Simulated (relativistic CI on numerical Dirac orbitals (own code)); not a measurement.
Radial Dirac CI calculation of Cm2+.

Command:

```sh
python run_levels.py task.json out
```

Input:

```
atom Cm  Z=96  charge=2  electrons=94
nucleus A=247  rms_radius_fm=5.8153
hamiltonian dirac-coulomb  breit=on  qed=on  c_scale=1
orbitals kli  potential=per-configuration
slater_scale 1
correlation none
mixing on
grid step=0.0125 r_max=86.5
scf mixing=0.4 start=green max_iterations=150 tolerance=2e-08 node_fill=0.05
configurations
  [Rn] 5f8
end
```

Output:

```
SCF 1: [Rn] 5f8
 iter      energy (Ha)   residual   last orbital (Ha)
    1    -31272.818375   3.03e+00     -2.71159
    2    -31319.842417   1.08e+00     -1.64801
    3    -31323.218292   4.25e-01     -1.48654
    4    -31323.760130   1.96e-01     -1.55133
    5    -31323.854291   9.04e-02     -1.51448
    6    -31323.864699   2.13e-02     -1.47236
    7    -31323.867865   1.21e-02     -1.47640
    8    -31323.871295   1.28e-03     -1.48274
    9    -31323.871130   3.84e-04     -1.48233
   10    -31323.871058   4.93e-06     -1.48215
   11    -31323.871057   4.30e-06     -1.48215
   12    -31323.871056   1.03e-06     -1.48215
   13    -31323.871057   4.25e-08     -1.48216
   14    -31323.871057   2.30e-08     -1.48216
   15    -31323.871057   4.74e-09     -1.48216
orbital energies (Ha): 5p3/2 -8.9203  5d3/2 -5.1870  5d5/2 -4.7945  6s -2.6440  6p1/2 -1.9010  6p3/2 -1.4822  5f5/2 -0.8554  5f7/2 -0.8082
configuration averages (Ha): Dirac-Coulomb, Breit, QED
  5f8                         -31323.871057   43.958902   31.224963
levels: no., configuration, term, J, E (cm-1), weight
   1 5f8                    7F   6                0.0  0.83
   2 5f8                    7F   5             3608.8  0.88
   3 5f8                    7F   4             4342.4  0.72
   4 5f8                    7F   3             6166.9  0.80
   5 5f8                    7F   2             6960.6  0.78
   6 5f8                    7F   1             7792.5  0.81
   7 5f8                    7F   0             8086.7  0.81
   8 5f8                    5D   4            15328.3  0.61
   9 5f8                    3H   6            17997.6  0.21
  10 5f8                    5L   10           20428.2  0.77
  11 5f8                    5G   4            21278.8  0.34
  12 5f8                    5G   5            21825.6  0.38
  13 5f8                    5L   7            22068.6  0.35
  14 5f8                    3P   2            22568.8  0.44
lowest total energy -31248.955300 Ha
end: converged
```

With so few configurations and no correlation, terms lie too far apart (by 10 to 50 % or more near neutrality), their order can be wrong, and levels of other configurations are missing. Terms and fine structure of an open d or f shell near neutrality can be off by tens of per cent either way.
